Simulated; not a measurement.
The numbers below are computed, except where a source is named.
Problem. Coulomb parameter of the 5f shell of the berkelium ion Bk+ in the model configuration [Rn] 5f7.5 7s1 7p1.5, as a second difference U = [E(n + 0.5) + E(n - 0.5) - 2 E(n)] / (0.5)^2 with all orbitals relaxed. "Bare": the charge of the atom changes with n. "Screened": the 7p shell takes up the change at fixed total charge, which measures U(5f,5f) + U(7p,7p) - 2 U(5f,7p). Code: a radial shooting solver on a logarithmic mesh with Libxc functionals. Model: scalar-relativistic Kohn-Sham, PBE, spin-unpolarised, spherical densities, point nucleus. Estimate both.

Solution. U(bare) = 13.269 eV, U(screened by 7p) = 6.043 eV, against the Slater integral F0(5f,5f) = 21.637 eV with frozen orbitals.

Run times: 5 timed runs behind this took 0.28 to 0.29 s of wall time each (median 0.29 s), on one thread of Arm Neoverse N1. The hosts were shared with other jobs, which can slow a run.
